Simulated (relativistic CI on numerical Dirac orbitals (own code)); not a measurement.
At II: sensitivity of the levels to the model

Base calculation: Dirac-Coulomb-Breit CI, orbitals from a KLI potential per configuration, a model potential for QED, valence Slater integrals scaled by 0.85, P86 correlation energy added to each configuration.

CI space (outside the closed core [Xe] 4f14 5d10): 6s²6p⁴, 6s²6p³6d, 6s6p⁵, 6s²6p³7s, 6s²6p³7p, 6s²6p³8s, 6p⁶, 6s²6p³7d, 6s²6p³8p, 6s²6p³9s, 6s²6p³5f, 6s²6p³6f, 6s6p⁴6d, 6s²6p³8d, 6s²6p³5g, 6s²6p³9p, 6s²6p³7f, 6s²6p²6d², 6s²6p6d³, 6s²6p6d²7s, 6s²6p6d²7p, 6s²6p6d²8s, 6s²6p6d²7d, 6s²6p²5f², 6s²6p5f²6d, 6s²6p5f²7s, 6s²6p5f²7p, 6s²6p5f²8s, 6s²6p5f²7d. Double excitations out of closed p, d and f shells are left out; levels of such configurations are missing from the list, as are those of other unlisted configurations, and high levels can miss mixing partners. These lack a partner that the ground configuration has and come out too high: 6s²6p³8p, 6s²6p³9s, 6s²6p³5f, 6s²6p³6f, 6s6p⁴6d.

The lowest level and the first level of each name with at least 55 % of one term (blank where a level has no safe partner in the second run):

```json
{"Level": "6s²6p⁴ ³P2", "Base (cm⁻¹)": "0.0", "Shift (cm⁻¹)": "0.0"}
{"Level": "6s²6p⁴ ³P1", "Base (cm⁻¹)": "24028.8", "Shift (cm⁻¹)": "+550.7"}
{"Level": "6s²6p⁴ ¹D2", "Base (cm⁻¹)": "30110.4", "Shift (cm⁻¹)": "+738.6"}
{"Level": "6s²6p³7p ³P0", "Base (cm⁻¹)": "98197.6", "Shift (cm⁻¹)": "-1823.6"}
{"Level": "6s²6p³7s ³D°3", "Base (cm⁻¹)": "103348.3", "Shift (cm⁻¹)": "-2079.0"}
{"Level": "6s²6p³6d ³F°4", "Base (cm⁻¹)": "113316.8", "Shift (cm⁻¹)": "-2028.0"}
{"Level": "6s²6p³6d ³G°5", "Base (cm⁻¹)": "115006.2", "Shift (cm⁻¹)": "-2490.2"}
{"Level": "6s²6p³6d ¹G°4", "Base (cm⁻¹)": "116068.6", "Shift (cm⁻¹)": "-2643.9"}
```

For a near-neutral ion this model can misplace configurations by up to about 10,000 cm⁻¹ (more where the count of f electrons changes) and terms by 10 to 25 % of their spread. Rates follow the energies as ν³ (E1, M1) or ν⁵ (E2), so they and the lifetimes can be off by large factors. The fine structure of a lone outer electron comes out too small, for d and f at times inverted, and misplaced configurations move strength between like terms.

(1) One thing was changed in a second run, which moved the levels as shown. Which?
A. one mean potential for all configurations
B. valence Slater integrals scaled by 0.75
C. no correlation estimate
D. configuration mixing switched off
E. Breit term removed
F. QED terms removed

## Answers

(1) D. Configuration mixing switched off. Without mixing, levels that were pushed by configurations of the same parity and J return to their single-configuration places.

LS names give the leading component of a level, which can be under half, so a name can repeat, a term be missing and a line seem to break the LS rules.

Of two timed runs behind this, the shorter took 6 s of wall time and the longer 6.1 s, on one thread of Arm Neoverse V1. The hosts were shared with other jobs.
